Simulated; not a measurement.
Worked example: SnH3Cl + CH7Si2 → SnH3 + CH7ClSi2

Species: SnH3Cl `[Cl][SnH3]`, singlet; CH7Si2 `[SiH2]C[SiH3]`, doublet; SnH3 `[SnH3]`, doublet; CH7ClSi2 `[SiH3]C[SiH2]Cl`, singlet. A radical takes Cl: the energy is the difference in strength between the Sn–Cl bond broken and the Si–Cl bond made.

Shapes, held fixed at every level: PBE0-D4/def2-TZVP. Flexible molecules stand in one conformer, not always the lowest. Programs: an electronic-structure code. The zero-point and thermal change to 298 K, harmonic and unscaled (PBE0-D4/def2-TZVP), is +1.2 kJ/mol.

At CCSD(T)/def2-TZVPP; 1 Eh = 2625.50 kJ/mol:

```
 species   energy (Eh)
  SnH3Cl   -675.203811
  CH7Si2   -620.292306
    SnH3   -215.393642
CH7ClSi2  -1080.133570
```

Work out ΔH(298 K) of the reaction at this level.


1. Products less reactants: (-215.393642) + (-1080.133570) − [(-675.203811) + (-620.292306)] = -0.031095 Eh = -81.6 kJ/mol.
2. With the thermal change: -81.6 + (+1.2) = -80.4 kJ/mol.

Other levels give -89.8 (wB97M-V/def2-TZVPP) to -74.0 kJ/mol (PBE-D4/def2-TZVPP). No measured value is set beside it here. Open shells run unrestricted unless RO is named. For atoms past krypton def2 sets carry core potentials with scalar relativity. Correlated rows may include outer-core shells of Sn, which these sets cover unevenly.

Timing: 32 timed runs behind this (inputs of 4 to 11 atoms) needed 0.55 s to 3.5 min of wall time each (median 3.9 s), on 2 to 4 threads of Intel Xeon Platinum 8581C (where recorded). Of these: PBE-D4/def2-TZVPP single point (4 runs), 1.1 to 4.1 s each; PBE0-D4/def2-TZVP vibrational analysis (4 runs), 15 s to 3.5 min each. This isn't a like-for-like benchmark. Some hosts were shared, and the program was a development build.
